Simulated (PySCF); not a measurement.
## [Ho(MeCN)]3+ at several levels of theory

Computed with PySCF 2.14.0 (density fitting, no spin-orbit coupling) at the geometry relaxed with PBE0:

```xyz
7
[Ho(MeCN)]3+ (singlet in the valence; each metal's 4f electrons, 10 of them, lie in its core potential, out of spins and levels)
Ho    0.0000    0.0000   -0.4249
N     0.0000    0.0000    1.6854
C     0.0000    0.0000    2.8751
C    -0.0001    0.0000    4.2726
H    -1.0502    0.0000    4.6548
H     0.5250   -0.9094    4.6548
H     0.5250    0.9094    4.6548
```

| level | basis | state | HOMO (eV) | gap (eV) | charge on Ho1 (e) | population of f-type functions on Ho1 (polarisation alone where 4f lies in the core) | dipole about the centre of mass (D) | largest force component (eV/Å) |
| --- | --- | --- | --- | --- | --- | --- | --- | --- |
| PBE0 | Ho lcecp-1-SVP with ECP56, N def2-SVP, C def2-SVP, H def2-SVP | singlet | -24.35 | 5.73 | 2.33 | 0.02 | 6.36 | 0.01 |
| revPBE | the same | singlet | -23.13 | 3.60 | 2.25 | 0.02 | 7.17 | 1.56 |
| BP86 | the same | singlet | -23.26 | 3.75 | 2.25 | 0.02 | 7.23 | 1.52 |

In the lcecp rows the 4f levels are missing from HOMO and gap, and the state counts the valence alone.

Charges are Mulliken's, which hang on the basis. The relaxation used the grid (50, 194), these runs (75, 302) or, all-electron (x2c bases, spin-free X2C Hamiltonian), (99, 590).

(1) What does PBE0 with Ho lcecp-1-TZVP with ECP56, N def2-TZVP, C def2-TZVP, H def2-TZVP give here?

An lcecp potential fixes the number of 4f electrons, so in runs with it no electron can move into or out of that shell.

## Answers

(1) state singlet, HOMO (eV) -24.30, gap (eV) 5.75, charge on Ho1 (e) 2.45, population of f-type functions on Ho1 (polarisation alone where 4f lies in the core) 0.02, dipole about the centre of mass (D) 6.42, largest force component (eV/Å) 0.72. Time: 9.6 s on 2 threads of Arm Neoverse V1, with other jobs on the host, from free ions and atoms.
